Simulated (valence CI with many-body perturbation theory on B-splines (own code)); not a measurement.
The numbers below are computed, except where a source is named.
# Hyperfine factors and g values of Bk XVI

Level of theory: configuration interaction combined with many-body perturbation theory (CI+MBPT): four valence electrons over a frozen Dirac-Fock core [Xe] 4f14 5d10, radial functions for each j: 7 s, 7 p, 7 d, 7 f, 4 g, 2 h, with the one-electron correlation potential Σ1 (screened to all orders), the two-electron term Σ2, the three-electron term Σ3, Breit, model QED; selected single and double excitations, second order for the rest, scaled by the run's own slope (own B-spline code, finite nucleus).

No measured spectrum was set against this ion. As an estimate, terms of the open shell hold to a few per cent of their energy, and close levels can change places; configurations with another count of f electrons can be misplaced by thousands of cm⁻¹. Among the levels kept, up to 290 cm⁻¹ of a level comes from second order outside the variational space, and about a tenth of that is noise between levels of different J, which matters for small intervals.

A/g_I is the dipole constant over the nuclear g factor μ/I (μ in nuclear magnetons, uniformly magnetised nucleus), B/Q the quadrupole constant per barn. Both hold the static response of the core; the bare values leave it out. Large factors of s and p1/2 electrons are usually good to 5 to 10 %; those of open d and f shells near neutrality can be off by tens of per cent, and small factors of p3/2, d and f electrons come from cancelling terms and can be off by a factor of two or in sign, in half-filled shells by more. B is blank for J = 1/2, where it vanishes, and for nearly pure S terms. Energies count from the lowest level. Levels with J = 0 are left out.

Levels are named by their leading jj configuration (3d3/2^4 stands for four electrons in 3d with j = 3/2), which in mixed levels can hold well under half, so a name can repeat and another be missing. Letters in brackets count levels of one name in rising energy.

```
                         Level  E (cm⁻¹)      g  A/g_I (MHz)  A/g_I bare  B/Q (MHz/b)  B/Q bare
        (5f5/2 6s^2 6p1/2) J=3     20397  0.828        27600       26300         1570       919
        (5f5/2 6s^2 6p1/2) J=2     28145  0.866       -23100      -21400          350      45.3
        (5f7/2 6s^2 6p1/2) J=3     42607  1.188       -18300      -16700          770      3.22
        (5f7/2 6s^2 6p1/2) J=4     43855  1.081        18600       17900          295      -454
            (5f5/2^2 6s^2) J=4     58680  0.830         2300        2340         2480      1810
            (5f5/2^2 6s^2) J=2     68189  0.731          796         597         -894      -707
        (5f5/2 5f7/2 6s^2) J=5     74153  1.032         1120        1420         3150      2170
        (5f5/2 5f7/2 6s^2) J=3     80398  1.083          856        1190         -662      -559
        (5f5/2 5f7/2 6s^2) J=4     81902  1.098         1960        2360          288     -6.03
            (5f7/2^2 6s^2) J=6     86840  1.142          958        1460         4130      2750
        (5f5/2 5f7/2 6s^2) J=2     94052  1.149         1190        1560        -1460     -1090
            (5f7/2^2 6s^2) J=4     98391  1.128         1030        1340         -454      -349
        (5f5/2 5f7/2 6s^2) J=1    100590  1.500          279         796         1110       782
        (5f5/2 5f7/2 6s^2) J=6    104810  1.022         1130        1280         6350      4490
            (5f7/2^2 6s^2) J=2    114550  1.285          745        1530        -2240     -1520
        (6s^2 6p1/2 6p3/2) J=1    184700  1.500       -29900      -29100        10900      9880
        (6s^2 6p1/2 6p3/2) J=2    192410  1.146        42600       39700        16200     14700
        (5f5/2 6s^2 6p3/2) J=3    210640  0.974         3420        3190        -2350     -2400
        (5f5/2 6s^2 6p3/2) J=2    220100  0.956         3750        3670       -11000    -10100
        (5f5/2 6s^2 6p3/2) J=4    220370  1.103         3600        3470        17300     15200
        (5f5/2 6s^2 6p3/2) J=1    225270  0.497        -3770       -2520         2970      2550
        (5f7/2 6s^2 6p3/2) J=3    233430  1.170          899        1270       -13600    -12800
        (5f7/2 6s^2 6p3/2) J=5    234810  1.199         3170        3060        24900     21800
        (5f7/2 6s^2 6p3/2) J=4    237470  1.103         2900        2790         4160      3180
        (5f5/2 6s 6p1/2^2) J=2    241240  0.613       -73400      -68700         -284      -542
        (5f5/2 6s 6p1/2^2) J=3    246290  1.091        71500       67400         -609      -984
        (5f5/2^2 6s 6p1/2) J=4    250180  0.706       -23400      -21900         2980      2300
        (5f7/2 6s^2 6p3/2) J=2    251500  1.047         -797        95.4         7290      6110
    (5f5/2^2 6s 6p1/2) J=2 [a]    263010  0.586       -32700      -31100         -310      -217
        (5f7/2 6s 6p1/2^2) J=4    263150  1.259        55800       52900         -205      -855
        (5f5/2^2 6s 6p1/2) J=5    264200  0.956        35400       33500        -1550     -1910
    (5f5/2^2 6s 6p1/2) J=3 [a]    270480  0.836       -54800      -51200        -1850     -2160
(5f5/2 5f7/2 6s 6p1/2) J=3 [a]    272730  0.996        13300       12700        -2100     -1870
(5f5/2 5f7/2 6s 6p1/2) J=4 [a]    275130  1.000         8900        8680         2280      1680
        (5f7/2 6s 6p1/2^2) J=3    275750  0.840       -58900      -55200        -1620     -1980
(5f5/2 5f7/2 6s 6p1/2) J=5 [a]    275900  1.095        30800       29500         -793     -1270
    (5f5/2^2 6s 6p1/2) J=1 [a]    276420  0.378      -149000     -141000         -576      -525
```

The run behind this took 5.9 min of wall time on one thread of Intel Xeon at 2.3 GHz. The host was shared with other jobs.
